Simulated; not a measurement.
One change: `C=C(N)NC` becomes `C=[C](N)[AlH2]`.

PBE0-D4/def2-TZVP geometries, multiplicity 1. Each molecule was computed in one conformer, which needn't be the lowest.

```
                                        property  `C=C(N)NC`
             HOMO energy (B3LYP/def2-TZVPP) / eV       -5.43
           HOMO energy (ωB97M-V/def2-TZVPP) / eV       -7.83
              HOMO energy (PBE0/def2-TZVPP) / eV       -5.62
           LUMO energy (ωB97M-V/def2-TZVPP) / eV        2.43
size of the dipole moment (B3LYP/def2-TZVPP) / D        1.03
         HOMO–LUMO gap (ωB97M-V/def2-TZVPP) / eV       10.27
```

Question: Give the same properties after the change, and the shifts. (Best estimate.)

Answer: Computed: 
```tsv
property	`C=[C](N)[AlH2]`	shift
HOMO energy (B3LYP/def2-TZVPP) / eV	-5.90	-0.47
HOMO energy (ωB97M-V/def2-TZVPP) / eV	-8.29	-0.46
HOMO energy (PBE0/def2-TZVPP) / eV	-6.11	-0.49
LUMO energy (ωB97M-V/def2-TZVPP) / eV	0.16	-2.27
size of the dipole moment (B3LYP/def2-TZVPP) / D	1.61	0.58
HOMO–LUMO gap (ωB97M-V/def2-TZVPP) / eV	8.45	-1.82
```

With PBE0 the HOMO falls by 0.49 eV and the LUMO falls by 2.45 eV, so the gap narrows by about 1.96 eV. PBE moves the HOMO by -0.54 eV and ωB97M-V by -0.46 eV. Dipoles are sizes alone; their direction can turn.

B3LYP here is the variant with VWN-RPA as its local correlation; programs differ in this.

Positive LUMOs are unbound, so they and the gaps depend on the basis.

Wall times of runs on species here (10 to 13 atoms): PBE0-D4/def2-TZVPP single point (2 runs), 2.3 to 3.4 s each on 2 to 4 threads; wB97M-V/def2-TZVPP single point (2 runs), 7.5 to 13 s each on 2 to 4 threads; PBE0-D4/def2-TZVP relaxation (2 runs), 29 to 33 s each on 2 to 4 threads; PBE0-D4/def2-TZVP vibrational analysis, 2.6 min on 2 threads. They ran on AMD EPYC 7B13 or Arm Neoverse V1. The hosts were shared, and the program was a development build.
